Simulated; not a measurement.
Consider the substitution at a C–O bond: `FC(F)(F)C1=CC(C(F)(F)F)=[O+][Ga-]([F])([F])[O]1` + `[OH][In]([F])[F]` → `FC(F)(F)C1=CC(C(F)(F)F)=[O+][In-]([F])([F])[O]1` + `[OH][Ga]([F])[F]`.

Computed with an electronic-structure code on PBE0-D4/def2-TZVP structures; ΔE is electronic, products minus reactants. CBS: MP2 limit from def2 TZ/QZ plus the TZ coupled-cluster correction, frozen cores. DFT in def2-TZVPP. def2 core potentials past Kr. For Ga, In outer-core shells are correlated without core-valence functions, which leaves a few kJ/mol of doubt a bond. Scalar relativity is left out up to krypton. Each species was taken in one conformer, which may not be the lowest.

| level | ΔE (kcal/mol) |
| --- | --- |
| PBE-D4 | 1.6 |
| CAM-B3LYP | 0.7 |
| HF/def2-QZVPP | -0.7 |
| HF/CBS(def2) | -0.7 |

Q: What does CCSD(T)/CBS give? (Best estimate.)

A: the program gave: -1.1 kcal/mol. The listed levels differ from it by 2.7, 1.8, 0.4, 0.4 kcal/mol.

Largest T1 diagnostic among the species: 0.018.

Leaving LDA and LC-ωPBE aside and taking each functional with its dispersion term where it has one, the values, not all of them listed here, spread over 1.9 kcal/mol, from ωB97M-V to revPBE-D4. LDA lies +1.0 kcal/mol from PBE without D4. At CCSD(T), def2-SVP lies −1.3 kcal/mol from the extrapolated value and def2-TZVPP +1.5 kcal/mol.

CCSD(T)/CBS has its own doubt, a few kJ/mol and more with outer-core shells, so smaller differences from it don't rank the levels.

Wall times of runs on species here (5 to 17 atoms): PBE-D4/def2-TZVPP single point (4 runs), 1.1 to 13 s each on 4 to 11 threads, plus one NVIDIA H100 GPU for 2 of the runs; CCSD(T)/def2-TZVPP single point (4 runs), 27 s to 1.9 min each on 4 to 11 threads, plus one NVIDIA H100 GPU for 2 of the runs. They ran on AMD EPYC 7R13 or Arm Neoverse V1. The hosts were shared, so the times are rough. The program was a development build.
